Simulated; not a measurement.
Reaction (ligand exchange at the Si–C bond): `FC(I)[SiH2]Cl` + `NBO` → `NBO[SiH2]Cl` + `FCI`

Gas-phase electronic energies from the program, PBE0-D4/def2-TZVP geometries. CCSD(T)/CBS is the MP2 limit (def2-TZVPP, def2-QZVPP) plus CCSD(T) − MP2 in def2-TZVPP, frozen cores. This one scheme is used for every species. Functionals use def2-TZVPP. B3LYP here is the variant with VWN-RPA as its local correlation; programs differ in this. HSE06 is defined as in plane-wave codes. def2 core potentials past Kr. For I outer-core shells are correlated without core-valence functions, which leaves a few kJ/mol of doubt a bond. One conformer a species, not always the lowest.

`FC(I)[SiH2]Cl`:

Z-matrix (Å, degrees):
```
C
I 1 2.151
Si 1 1.896 2 109.7
F 1 1.370 2 109.8 3 120.7
H 1 1.091 2 104.5 3 -122.8
Cl 3 2.044 1 107.9 2 -68.2
H 3 1.482 1 108.6 2 174.3
H 3 1.477 1 109.6 2 51.9
```

`NBO`:

Cartesian coordinates in Å:
```
N 0.581 -0.725 -0.527
B 0.011 0.363 0.139
O -1.266 0.244 0.622
H 0.090 -1.593 -0.667
H 1.509 -0.705 -0.904
H 0.642 1.376 0.277
H -1.567 1.040 1.061
```

`NBO[SiH2]Cl`:

```xyz
10

N     1.139   -1.160   -1.432
B     0.760   -0.151   -0.553
O    -0.339   -0.347    0.256
Si   -1.094    0.658    1.291
Cl   -2.439    1.835    0.283
H     1.932   -1.077   -2.041
H     0.635   -2.027   -1.514
H     1.389    0.870   -0.498
H    -1.852   -0.166    2.252
H    -0.131    1.565    1.956
```

`FCI`:

Z-matrix (Å, degrees):
```
C
F 1 1.353
I 1 2.142 2 111.0
H 1 1.088 2 109.9 3 117.7
H 1 1.088 2 109.9 3 -117.7
```

```json
{"level": "LDA (SPW92)", "ΔE (kJ/mol)": "-103.8", "difference from CCSD(T)/CBS": "12.2"}
{"level": "revPBE-D4", "ΔE (kJ/mol)": "-102.5", "difference from CCSD(T)/CBS": "13.5"}
{"level": "BLYP-D4", "ΔE (kJ/mol)": "-113.0", "difference from CCSD(T)/CBS": "3.0"}
{"level": "r2SCAN-D4", "ΔE (kJ/mol)": "-117.3", "difference from CCSD(T)/CBS": "-1.3"}
{"level": "B97M-V", "ΔE (kJ/mol)": "-122.1", "difference from CCSD(T)/CBS": "-6.1"}
{"level": "PBE0-D4", "ΔE (kJ/mol)": "-110.8", "difference from CCSD(T)/CBS": "5.2"}
{"level": "B3LYP-D4", "ΔE (kJ/mol)": "-118.8", "difference from CCSD(T)/CBS": "-2.8"}
{"level": "r2SCANh-D4", "ΔE (kJ/mol)": "-118.8", "difference from CCSD(T)/CBS": "-2.8"}
{"level": "r2SCAN0-D4", "ΔE (kJ/mol)": "-121.0", "difference from CCSD(T)/CBS": "-5.0"}
{"level": "HSE06-D4", "ΔE (kJ/mol)": "-110.7", "difference from CCSD(T)/CBS": "5.3"}
{"level": "BHLYP-D4", "ΔE (kJ/mol)": "-126.7", "difference from CCSD(T)/CBS": "-10.7"}
{"level": "CAM-B3LYP-D4", "ΔE (kJ/mol)": "-123.9", "difference from CCSD(T)/CBS": "-7.9"}
{"level": "ωB97X-V", "ΔE (kJ/mol)": "-117.8", "difference from CCSD(T)/CBS": "-1.8"}
{"level": "B2PLYP", "ΔE (kJ/mol)": "-124.0", "difference from CCSD(T)/CBS": "-8.0"}
{"level": "PBE-QIDH", "ΔE (kJ/mol)": "-118.8", "difference from CCSD(T)/CBS": "-2.8"}
{"level": "PBE", "ΔE (kJ/mol)": "-106.8", "difference from CCSD(T)/CBS": "9.2"}
{"level": "revPBE", "ΔE (kJ/mol)": "-108.5", "difference from CCSD(T)/CBS": "7.5"}
{"level": "BLYP", "ΔE (kJ/mol)": "-120.5", "difference from CCSD(T)/CBS": "-4.5"}
{"level": "r2SCAN", "ΔE (kJ/mol)": "-117.8", "difference from CCSD(T)/CBS": "-1.8"}
{"level": "PBE0", "ΔE (kJ/mol)": "-114.0", "difference from CCSD(T)/CBS": "2.0"}
{"level": "B3LYP", "ΔE (kJ/mol)": "-125.1", "difference from CCSD(T)/CBS": "-9.1"}
{"level": "HSE06", "ΔE (kJ/mol)": "-113.8", "difference from CCSD(T)/CBS": "2.2"}
{"level": "BHLYP", "ΔE (kJ/mol)": "-133.7", "difference from CCSD(T)/CBS": "-17.7"}
{"level": "CAM-B3LYP", "ΔE (kJ/mol)": "-127.5", "difference from CCSD(T)/CBS": "-11.5"}
{"level": "LC-ωPBE", "ΔE (kJ/mol)": "-116.6", "difference from CCSD(T)/CBS": "-0.6"}
{"level": "HF/def2-SVP", "ΔE (kJ/mol)": "-134.2", "difference from CCSD(T)/CBS": "-18.2"}
{"level": "MP2/def2-SVP", "ΔE (kJ/mol)": "-112.9", "difference from CCSD(T)/CBS": "3.1"}
{"level": "CCSD/def2-SVP", "ΔE (kJ/mol)": "-114.8", "difference from CCSD(T)/CBS": "1.2"}
{"level": "CCSD(T)/def2-SVP", "ΔE (kJ/mol)": "-111.9", "difference from CCSD(T)/CBS": "4.1"}
{"level": "HF/def2-TZVPP", "ΔE (kJ/mol)": "-147.3", "difference from CCSD(T)/CBS": "-31.3"}
{"level": "MP2/def2-TZVPP", "ΔE (kJ/mol)": "-118.7", "difference from CCSD(T)/CBS": "-2.7"}
{"level": "SCS-MP2/def2-TZVPP", "ΔE (kJ/mol)": "-123.5", "difference from CCSD(T)/CBS": "-7.5"}
{"level": "CCSD/def2-TZVPP", "ΔE (kJ/mol)": "-123.6", "difference from CCSD(T)/CBS": "-7.6"}
{"level": "CCSD(T)/def2-TZVPP", "ΔE (kJ/mol)": "-119.5", "difference from CCSD(T)/CBS": "-3.5"}
{"level": "HF/def2-QZVPP", "ΔE (kJ/mol)": "-148.8", "difference from CCSD(T)/CBS": "-32.8"}
{"level": "MP2/def2-QZVPP", "ΔE (kJ/mol)": "-117.2", "difference from CCSD(T)/CBS": "-1.2"}
{"level": "SCS-MP2/def2-QZVPP", "ΔE (kJ/mol)": "-122.3", "difference from CCSD(T)/CBS": "-6.3"}
{"level": "HF/CBS(def2)", "ΔE (kJ/mol)": "-149.0", "difference from CCSD(T)/CBS": "-33.0"}
{"level": "MP2/CBS(def2)", "ΔE (kJ/mol)": "-115.2", "difference from CCSD(T)/CBS": "0.8"}
{"level": "CCSD/CBS(def2)", "ΔE (kJ/mol)": "-120.1", "difference from CCSD(T)/CBS": "-4.1"}
{"level": "CCSD(T)/CBS", "ΔE (kJ/mol)": "-116.0", "difference from CCSD(T)/CBS": "0"}
```

Largest T1 diagnostic among the species: 0.012.

From r2SCAN to r2SCAN0 (25 % exact exchange), in def2-TZVPP and without D4, ΔE moves by −4.0 kJ/mol. At CCSD(T), def2-SVP lies +4.1 kJ/mol from the extrapolated value and def2-TZVPP −3.5 kJ/mol. The D4 term adds +6.3 kJ/mol with B3LYP and +3.2 kJ/mol with PBE0; it sums over pairs of atoms, weighted by their polarisabilities, and B3LYP, whose exchange is more repulsive, gets the larger term.

CCSD(T)/CBS has its own doubt, a few kJ/mol and more with outer-core shells, so smaller differences from it don't rank the levels.

Wall-clock times of runs on species here (5 to 10 atoms): BLYP-D4/def2-TZVPP single point (4 runs), 0.6 to 3.3 s each; BHLYP-D4/def2-TZVPP single point (4 runs), 0.85 to 4.6 s each; r2SCAN-D4/def2-TZVPP single point (4 runs), 1.3 to 5.5 s each; B3LYP-D4/def2-TZVPP single point (4 runs), 2.6 s to 2.3 min each; B97M-V/def2-TZVPP single point (4 runs), 2.3 to 15 s each; PBE0-D4/def2-TZVP vibrational analysis (4 runs), 12 s to 3.3 min each. They ran on 2 to 4 threads of Arm Neoverse V1 (where recorded). Some hosts were shared with other jobs. The program was a development build.
